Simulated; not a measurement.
A nudged elastic band was laid between two geometries of AlCl2FH2 (6 atoms, charge 0, multiplicity 1).

Method: RKS revPBE-D4/6-31G*.

```yaml
movable_images: 9
climbing_image: yes
spring: 5.0 eV/Å²
optimiser: quadratic models (default)
start_path: through a guess of the saddle point
force_threshold: 0.05 eV/Å
iteration_limit: 60
end_points: relaxed
```

Image 0:

```xyz
6
Properties=species:S:1:pos:R:3
Al 0.011 0.034 0.066
H 0.009 0.561 1.576
Cl 1.824 0.102 -1.040
Cl -1.814 0.036 -1.022
F 0.049 -1.902 0.775
H 0.050 -1.730 1.718
```

Image 10:

```xyz
6
Properties=species:S:1:pos:R:3
Al 0.022 -0.723 -0.369
H 0.017 0.205 1.882
Cl 1.820 0.260 -0.825
Cl -1.814 0.194 -0.808
F 0.053 -2.304 0.150
H 0.030 -0.530 2.043
```

(1) What changes between the two ends?

(2) What energy profile does the band end with?

(3) What is the geometry of the highest image?

(4) What are the harmonic wavenumbers there?

The band took 8 iterations and about 2.4 core-minutes.

Results:

(1) Bonds broken: Al1–H2, F5–H6. Bonds formed: H2–H6. AlCl2FH2 becomes AlCl2F + H2.

(2) The run converged. The highest image is number 3 of 0 to 10, 0.074 eV above the first end and 1.363 eV above the last; the last end lies 1.288 eV below the first. A vibrational analysis at the climbing image gives one clearly imaginary mode, 452i cm⁻¹: a first-order saddle point. The orbitals stay closed-shell, which can raise the energy where a bond breaks towards radicals; this wasn't checked here.

| image | path coordinate (Å) | energy (eV) | Al1–H2 (Å) | F5–H6 (Å) | H2–H6 (Å) |
| --- | --- | --- | --- | --- | --- |
| 0 | 0.00 | 0.000 | 1.60 | 0.96 | 2.30 |
| 1 | 0.25 | 0.012 | 1.61 | 0.97 | 1.96 |
| 2 | 0.50 | 0.044 | 1.63 | 0.99 | 1.64 |
| 3 | 0.75 | 0.074 | 1.67 | 1.06 | 1.33 |
| 4 | 0.96 | -0.023 | 1.74 | 1.21 | 1.10 |
| 5 | 1.17 | -0.409 | 1.82 | 1.42 | 0.90 |
| 6 | 1.38 | -0.826 | 1.95 | 1.64 | 0.80 |
| 7 | 1.59 | -1.082 | 2.09 | 1.86 | 0.76 |
| 8 | 1.80 | -1.214 | 2.24 | 2.09 | 0.76 |
| 9 | 2.01 | -1.274 | 2.35 | 2.34 | 0.75 |
| 10 | 2.22 | -1.288 | 2.43 | 2.59 | 0.75 |

(3) 
```xyz
6
Properties=species:S:1:pos:R:3:forces:R:3
Al 0.016 -0.175 -0.008 -0.01 0.00 -0.01
H 0.016 0.138 1.637 0.00 0.00 0.01
Cl 1.839 0.162 -1.010 0.00 0.00 0.00
Cl -1.830 0.096 -0.990 0.00 0.00 0.00
F 0.048 -1.927 0.839 0.00 0.00 -0.01
H 0.038 -1.192 1.603 0.00 0.00 0.01
```

(4) 452i, 134, 139, 226, 442, 463, 593, 609, 996, 1112, 1652, 2310 cm⁻¹.

The run took 2.4 min on 1 thread of AMD EPYC 7R43 64-Core Processor (Zen 3) (shared host), peak memory 0.18 GiB.
